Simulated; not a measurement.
One change: `[AlH2][SiH]1C[SiH2]1` becomes `O[SiH]1C[SiH2]1`.

PBE0-D4/def2-TZVP geometries, multiplicity 1. Each molecule was computed in one conformer, which needn't be the lowest.

```
                                      property  `[AlH2][SiH]1C[SiH2]1`
size of the dipole moment (PBE/def2-TZVPP) / D                    1.94
         HOMO–LUMO gap (B3LYP/def2-TZVPP) / eV                    4.41
           HOMO energy (B3LYP/def2-TZVPP) / eV                   -6.55
       HOMO–LUMO gap (ωB97M-V/def2-TZVPP) / eV                    8.33
zero-point energy (PBE0-D4/def2-TZVP) / kJ/mol                   172.6
           HOMO–LUMO gap (PBE/def2-TZVPP) / eV                    3.17
```

Question: Give the same properties after the change, and the shifts. (Estimate.)

Answer: the program gave:
| property | `O[SiH]1C[SiH2]1` | shift |
| --- | --- | --- |
| size of the dipole moment (PBE/def2-TZVPP) / D | 2.26 | 0.32 |
| HOMO–LUMO gap (B3LYP/def2-TZVPP) / eV | 4.85 | 0.44 |
| HOMO energy (B3LYP/def2-TZVPP) / eV | -6.00 | 0.55 |
| HOMO–LUMO gap (ωB97M-V/def2-TZVPP) / eV | 9.10 | 0.77 |
| zero-point energy (PBE0-D4/def2-TZVP) / kJ/mol | 173.4 | 0.8 |
| HOMO–LUMO gap (PBE/def2-TZVPP) / eV | 3.41 | 0.24 |

With PBE0 the HOMO rises by 0.56 eV and the LUMO rises by 1.02 eV, so the gap widens by about 0.46 eV. PBE moves the HOMO by 0.66 eV and ωB97M-V by 0.39 eV. The zero-point energy changes by 0.8 kJ/mol with -3 modes. Dipoles are sizes alone; their direction can turn.

B3LYP here is the variant with VWN-RPA as its local correlation; programs differ in this.

Wall-clock times of runs on species here (10 to 11 atoms): PBE0-D4/def2-TZVPP single point (2 runs), 3.5 to 9 s each; B97M-V/def2-TZVPP single point (2 runs), 12 to 21 s each; wB97M-V/def2-TZVPP single point (2 runs), 14 to 31 s each; PBE0-D4/def2-TZVP relaxation (2 runs), 34 to 55 s each; PBE0-D4/def2-TZVP vibrational analysis (2 runs), 2.3 to 6.6 min each. They ran on 2 threads of Arm Neoverse V2 or Intel Xeon Platinum 8259CL. The hosts were shared with other jobs. The program was a development build.
